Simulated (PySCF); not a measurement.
CH$_{7}$AlO$_{2}$S (SMILES S.[CH3][Al]([OH])[OH]), singlet, geometry from GFN2-xTB (such geometries of metal compounds can be far from the true shape), with bond 12-10 at 1.8 times its length; CASSCF(8,7)/6-31G in PySCF.

PySCF was given this input:
```python
from pyscf import gto, scf, mcscf
import numpy

mol = gto.M(
    atom='''
Al    0.54057735    0.48926664    0.11128277
C     1.73300877   -0.22029669   -1.32203896
H     2.04638451   -1.25176550   -1.15946850
H     2.64769896    0.37092516   -1.37940539
H     1.27907633   -0.17277592   -2.31205536
O     0.74218355   -0.08356539    1.65982019
H     1.05606940   -0.26899433    2.53084291
O    -0.36783618    1.84937439   -0.14333127
H    -0.75927011    2.65775524   -0.43245871
S    -1.49082029   -1.12620932   -0.26149353
H    -0.87386449   -2.01724815    0.50346440
H    -2.34129640    0.06629698    1.62511756
''',
    basis='6-31g',
    verbose=4,
)

mf = scf.RHF(mol)
mf.kernel()
mc = mcscf.CASSCF(mf, 7, 8)
mc.fix_spin_(ss=0.0)
mc.kernel()
occ = numpy.linalg.eigvalsh(mc.fcisolver.make_rdm1(mc.ci, mc.ncas, mc.nelecas))[::-1]
ss = mc.fcisolver.spin_square(mc.ci, mc.ncas, mc.nelecas)[0]
print('natural occupations', occ.round(4), ' <S^2>', round(ss, 4))
```

It wrote (shortened):

```
PySCF version 2.14.0

[INPUT] verbose = 4
[INPUT] num. atoms = 12
[INPUT] num. electrons = 58
[INPUT] charge = 0
[INPUT] spin (= nelec alpha-beta = 2S) = 0
[INPUT] symmetry False subgroup None
[INPUT] Mole.unit = angstrom
[INPUT] Symbol           X                Y                Z      unit          X                Y                Z       unit  Magmom
[...]
nuclear repulsion = 291.430896505756
number of shells = 43
number of NR pGTOs = 186
number of NR cGTOs = 67
basis = 6-31g
ecp = {}

******** <class 'pyscf.scf.hf.RHF'> ********
method = RHF
initial guess = minao
damping factor = 0
level_shift factor = 0
DIIS = <class 'pyscf.scf.diis.CDIIS'>
diis_start_cycle = 1
diis_space = 8
diis_damp = 0
SCF conv_tol = 1e-09
SCF conv_tol_grad = None
SCF max_cycles = 50
direct_scf = True
direct_scf_tol = 1e-13
Set gradient conv threshold to 3.16228e-05
Initial guess from minao.
init E= -830.924029234874
[...]
cycle= 1 E= -830.777710161046  delta_E= 0.146  |g|= 0.77  |ddm|= 2.83
[...]
cycle= 2 E= -830.890229894337  delta_E= -0.113  |g|= 0.468  |ddm|= 1.03
[...]
cycle= 3 E= -830.933304486243  delta_E= -0.0431  |g|= 0.0484  |ddm|= 0.363
[...]
cycle= 4 E= -830.934940165423  delta_E= -0.00164  |g|= 0.0108  |ddm|= 0.127
[...]
cycle= 5 E= -830.935049012799  delta_E= -0.000109  |g|= 0.00551  |ddm|= 0.0301
[...]
cycle= 6 E= -830.935070471228  delta_E= -2.15e-05  |g|= 0.00147  |ddm|= 0.0135
[...]
cycle= 7 E= -830.935074784505  delta_E= -4.31e-06  |g|= 0.00076  |ddm|= 0.00577
[...]
cycle= 8 E= -830.935076276728  delta_E= -1.49e-06  |g|= 0.000461  |ddm|= 0.00349
[...]
cycle= 9 E= -830.935077015297  delta_E= -7.39e-07  |g|= 0.00016  |ddm|= 0.00345
[...]
cycle= 10 E= -830.935077107967  delta_E= -9.27e-08  |g|= 4.1e-05  |ddm|= 0.00152
[...]
cycle= 11 E= -830.935077109917  delta_E= -1.95e-09  |g|= 1.76e-05  |ddm|= 0.00016
[...]
cycle= 12 E= -830.935077110256  delta_E= -3.39e-10  |g|= 4.18e-06  |ddm|= 6.48e-05
[...]
Extra cycle  E= -830.935077110277  delta_E= -2.14e-11  |g|= 2.16e-06  |ddm|= 1e-05
converged SCF energy = -830.935077110277

******** <class 'pyscf.mcscf.mc1step.CASSCF'> ********
CAS (4e+4e, 7o), ncore = 25, nvir = 35
max_cycle_macro = 50
max_cycle_micro = 4
conv_tol = 1e-07
conv_tol_grad = None
orbital rotation max_stepsize = 0.02
orbital rotation threshold for CI restart = 0.01
augmented hessian ah_max_cycle = 30
augmented hessian ah_conv_tol = 1e-12
augmented hessian ah_linear dependence = 1e-14
augmented hessian ah_level shift = 1e-08
[...]
CASCI E = -830.988826922794  S^2 = 0.0000000
[...]
               |grad[o]|=0.00055  |grad[c]|=0.0105  |ddm|=0.000375  |maxRot[o]|=0.103
macro iter  41 ( 21 JK    4 micro), CASSCF E = -831.050022261235  dE = -4.90917455e-06  S^2 = 0.0000000
               |grad[o]|=0.000604  |grad[c]|=0.00078  |ddm|=0.00017  |maxRot[o]|=0.00708
macro iter  42 ( 21 JK    4 micro), CASSCF E = -831.050024682860  dE = -2.42162491e-06  S^2 = 0.0000000
               |grad[o]|=0.000581  |grad[c]|=0.00169  |ddm|=0.000132  |maxRot[o]|=0.00234
macro iter  43 (  7 JK    2 micro), CASSCF E = -831.050039520627  dE = -1.48377677e-05  S^2 = 0.0000000
               |grad[o]|=0.000548  |grad[c]|=0.00206  |ddm|=8.96e-05  |maxRot[o]|=0.0508
macro iter  44 (  7 JK    2 micro), CASSCF E = -831.050050129681  dE = -1.06090538e-05  S^2 = 0.0000000
               |grad[o]|=0.00046  |grad[c]|=0.00302  |ddm|=0.000146  |maxRot[o]|=0.0596
macro iter  45 ( 15 JK    4 micro), CASSCF E = -831.050031291418  dE =  1.88382631e-05  S^2 = 0.0000000
               |grad[o]|=0.0004  |grad[c]|=0.0118  |ddm|=0.00039  |maxRot[o]|= 0.11
macro iter  46 ( 21 JK    4 micro), CASSCF E = -831.050034224851  dE = -2.93343271e-06  S^2 = 0.0000000
               |grad[o]|=0.00053  |grad[c]|=0.000655  |ddm|=0.000126  |maxRot[o]|=0.00464
macro iter  47 ( 21 JK    4 micro), CASSCF E = -831.050035509290  dE = -1.28443878e-06  S^2 = 0.0000000
               |grad[o]|=0.000512  |grad[c]|=0.0016  |ddm|=0.000113  |maxRot[o]|=0.00198
macro iter  48 (  7 JK    2 micro), CASSCF E = -831.050049835413  dE = -1.43261237e-05  S^2 = 0.0000000
               |grad[o]|=0.000477  |grad[c]|=0.00205  |ddm|=8.08e-05  |maxRot[o]|=0.0507
macro iter  49 (  7 JK    2 micro), CASSCF E = -831.050059591684  dE = -9.75627097e-06  S^2 = 0.0000000
               |grad[o]|=0.000382  |grad[c]|=0.00301  |ddm|=0.000127  |maxRot[o]|=0.0596
macro iter  50 ( 15 JK    4 micro), CASSCF E = -831.050039520448  dE =  2.00712366e-05  S^2 = 0.0000000
               |grad[o]|=0.000319  |grad[c]|=0.0119  |ddm|=0.000361  |maxRot[o]|= 0.11
1-step CASSCF not converged,  50 macro (639 JK 146 micro) steps
CASSCF canonicalization
Density matrix diagonal elements [1.98221576 1.97625298 1.65117248 1.99737873 0.35702015 0.01801682
 0.01794309]
CASSCF energy = -831.050039520448
CASCI E = -831.050039520448  E(CI) = -18.2275918060227  S^2 = 0.0000000
natural occupations [1.9997 1.9831 1.9827 1.6451 0.3549 0.0175 0.017 ]  <S^2> 0.0
```

The run did not converge; its last values are not results.
